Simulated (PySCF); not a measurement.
Broadened absorption spectrum of CH7GeOP

CH₇GeOP.
InChI=1S/CH7GeOP/c1-3-2-4/h2,4H2,1H3

Method used: PySCF 2.14.0, density-fitted response routines, TDDFT CAM-B3LYP/def2-SVPD, vertical, gas phase, core orbitals frozen in the response. One conformer (not necessarily the lowest) at the PBE0-D3(BJ)/def2-SVP geometry, without solvent, vibrations or thermal averaging. The CAM-B3LYP/def2-SVPD calculation is non-relativistic and has no spin–orbit coupling, an omission that weighs most on germanium. Torsions of this conformer, `[CH3:1][O:2][GeH2:3][PH2:4]`: C1–O2–Ge3–P4 -179°, H–P4–Ge3–O2 -167°, H–P4–Ge3–O2 -74°.

Computed states:

| state | E (eV) | f |
| --- | --- | --- |
| S1 | 6.57 | 0.053 |
| S2 | 6.69 | 0.0027 |
| S3 | 6.73 | 0.106 |
| S4 | 7.01 | 0.185 |
| S5 | 7.15 | 0.037 |
| S6 | 7.18 | 0.0081 |
| S7 | 7.56 | 0.014 |
| S8 | 7.63 | 0.021 |
| S9 | 7.96 | 0.069 |
| S10 | 8.11 | 0.036 |

Each state is given a Gaussian of 0.4 eV full width at half maximum, with ε(max) = 2.175×10⁸ f / Δν̃ (Δν̃ the width in cm⁻¹). The width is an assumption, not a result. The curve ends short of the highest state used, and states not computed would add to its high-energy end.

(1) Give the broadened spectrum and its maxima.

(2) Coming from long wavelengths, where does ε first pass 100 L mol⁻¹ cm⁻¹?

(3) Does any computed singlet lie in the visible range?

(4) On this curve, what absorbance would a 10⁻⁴ mol/L sample give at 193 nm over a 1 cm path?

## Answers

(1) 
E (eV), ε (L mol⁻¹ cm⁻¹) and a bar:
```
     5.97          8 
     6.03         27 
     6.10         93 
     6.17        275 
     6.23        617 #
     6.30       1385 ###
     6.37       2696 #####
     6.43       4285 ########
     6.50       6537 ############
     6.57       8875 ################
     6.64      10905 ####################
     6.70      12261 ######################
     6.77      13535 #########################
     6.84      14756 ###########################
     6.90      15781 #############################
     6.97      16527 ##############################
     7.04      16101 #############################
     7.11      14146 ##########################
     7.17      11525 #####################
     7.24       8162 ###############
     7.31       5335 ##########
     7.37       3732 #######
     7.44       2833 #####
     7.51       2675 #####
```

Maxima: 177 nm (6.99 eV), ε about 17000, made up of S3 (13%) and S4 (74%) (ε in L mol⁻¹ cm⁻¹; maxima over ε = 5, shares over 10%). At its high-energy end, 7.51 eV, the curve is still rising (ε about 2700, from S5, S7 and S8).

(2) At about 203 nm (6.11 eV), 0.46 eV below S1.

(3) No computed singlet lies in the visible range (380 to 750 nm); the lowest, at 189 nm, stands 3.30 eV above its violet end (3.26 eV).

(4) 193 nm is 6.424 eV, where ε is about 4100 L mol⁻¹ cm⁻¹, so A = ε c l ≈ 0.41 (Beer–Lambert, with the gas-phase spectrum and the assumed width).

The vertical ionisation energy (ΔSCF) is 9.84 eV, 1.73 eV above S10.

Time and hardware: the TDDFT CAM-B3LYP/def2-SVPD run behind this (11 atoms in its input) took 1.9 min of wall time on one thread (processor not recorded).
